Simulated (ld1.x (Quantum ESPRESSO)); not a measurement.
Building the TM potential for astatine (revPBE, fully relativistic).

```json
{
  "Element": "At (Z = 85)",
  "Generator": "ld1.x (Quantum ESPRESSO) 7.5",
  "Type": "norm-conserving Troullier–Martins (Kleinman–Bylander form)",
  "Functional": "revPBE",
  "Relativity": "fully relativistic",
  "Frozen core": "[Xe] 4f14 5d10",
  "Valence charge": "7",
  "Reference configuration": "6s2 6p5",
  "Partial waves": "6s (bound): rc 1.80 bohr; 6p (bound): rc 2.30 bohr; 6d channel at 0.3 Ry: rc 2.35 bohr",
  "Local potential": "all-electron potential smoothed inside 2.35 bohr (lloc = -1)",
  "Core correction": "none"
}
```

Open shells are filled in proportion to 2j + 1 (rel_dist='average').

Poles of the logarithmic derivatives, all-electron (AE) and pseudo (PS). s: poles at -0.4 (AE) and -0.5, 3.3 (PS) Ry. p1/2: poles at 0.9 (AE) and 0.8 (PS) Ry. p3/2: poles at 1.7 (AE) and 1.5 (PS) Ry. d3/2: poles at 4.2 (AE) and 2.5 (PS) Ry. d5/2: poles at -2.7, 4.4 (AE) and 2.4 (PS) Ry. Test radius 2.56 bohr.

* Cutoffs needed: 30 Ry and 55 Ry (the cutoffs (Ry, on a coarse ladder) from which the occupation-weighted sum of valence levels, in a spherical-Bessel basis at the reference potential, stays within 10 and 1 mRy of its value at 400 Ry)
* Ghost test: no extra level below or beside the all-electron valence levels (s, p1/2, p3/2, d3/2, d5/2, f tested) (spherical-Bessel basis up to 400 Ry, 20 bohr box)
* Largest excitation error: -165 meV (all-electron minus pseudo) for 6s2 6p1, out of 7 test configurations

The run behind this needed 3.8 s of wall time on one thread (processor not recorded).
